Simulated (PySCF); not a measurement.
Al(H)2(OH)(HOMe) (CH7AlO2), SMILES CO.[OH][AlH2] (of its parts, which are bonded in the computed structure), neutral, multiplicity 1.

Geometry: B3LYP-D3(BJ)/def2-SVP. The structure was generated by enumeration; whether it is a known compound was not checked.

Computed with PBE0/def2-TZVP (PySCF).

Gas-phase values at a fixed geometry.

```json
{
 "total_energy": "-435.00333 hartree",
 "highest_occupied_level": "-7.16 eV",
 "lowest_empty_level": "-0.03 eV",
 "orbital_gap": "7.13 eV",
 "dipole_moment": "4.25 D",
 "quadrupole, principal values (traceless, Buckingham form, about the centre of nuclear charge)": "-9.71, -3.33, 13.05 D·Å",
 "mean_static_polarisability": "49.7 bohr³ (7.37 Å³)",
 "polarisability_principal_values": "46.3, 49.1, 53.9 bohr³"
}
```
